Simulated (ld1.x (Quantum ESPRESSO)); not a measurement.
**Building the TM potential for ytterbium (Yb) (PBE, scalar-relativistic).**

The input file (ld1.x (Quantum ESPRESSO) 7.5):

```
&input
   title='Yb', zed=70., rel=1, dft='PBE', iswitch=3,
   config='[Xe] 4f14 5d1 6s1 6p0',
   nld=4, rlderiv=2.50, eminld=-6.0, emaxld=5.0, deld=0.02
 /
 &inputp
   pseudotype=2, tm=.true., lloc=0,
   nlcc=.false.,
   file_pseudopw='Yb.UPF', file_wfcaegen='ae.wfc', file_wfcncgen='nc.wfc', file_beta='beta', file_chi='chi'
 /
4
5P  2  1   6.00   0.00  2.00  2.00  0.0
5D  3  2   1.00   0.00  2.30  2.30  0.0
4F  4  3  14.00   0.00  1.10  1.10  0.0
5S  1  0   2.00   0.00  2.10  2.10  0.0
 &test
   configts(1)='4f14 5s2 5p6 5d1 6s1 6p0'
 /
```

Command:

```bash
ld1.x < Yb.in > Yb.out
```

The program printed (shortened: banner, matrices, multipoles, cross overlaps and the repeated all-electron block are left out):

```
[... start of the log left out ...]

      Wfc   5P  rcut= 2.017  Using Troullier-Martins method

      Wfc   5D  rcut= 2.285  Using Troullier-Martins method

      Wfc   4F  rcut= 1.107  Using Troullier-Martins method

     ------------------- End of pseudopotential generation -------------------

     Computing logarithmic derivative in   2.50998

       Warning: n=4, l=3 expected 0 nodes, found 1
       Setting wfc to zero for this iteration
       (This warning will only be printed once per wavefunction)

       Warning: n=1, l=0 expected 0 nodes, found 1
       Setting wfc to zero for this iteration
       (This warning will only be printed once per wavefunction)

       Warning: n=2, l=1 expected 0 nodes, found 1
       Setting wfc to zero for this iteration
       (This warning will only be printed once per wavefunction)

       Warning: n=3, l=2 expected 0 nodes, found 1
       Setting wfc to zero for this iteration
       (This warning will only be printed once per wavefunction)

     [... 2 repeated lines left out ...]
       (This warning will only be printed once per wavefunction)

 %%%%%%%%%%%%%%%%%%%%%%%%%%%%%%%%%%%%%%%%%%%%%%%%%%%%%%%%%%%%%%%%%%%%%%%%%%%%%%
     Error in routine run_pseudo (1):
     Errors in PS-KS equation
 %%%%%%%%%%%%%%%%%%%%%%%%%%%%%%%%%%%%%%%%%%%%%%%%%%%%%%%%%%%%%%%%%%%%%%%%%%%%%%

     stopping ...
```

The run stopped because the pseudo-atom solver did not find the valence states with the expected number of nodes, which is the usual sign of a ghost state.

The run took about 0.87 s on one core of a shared server CPU.
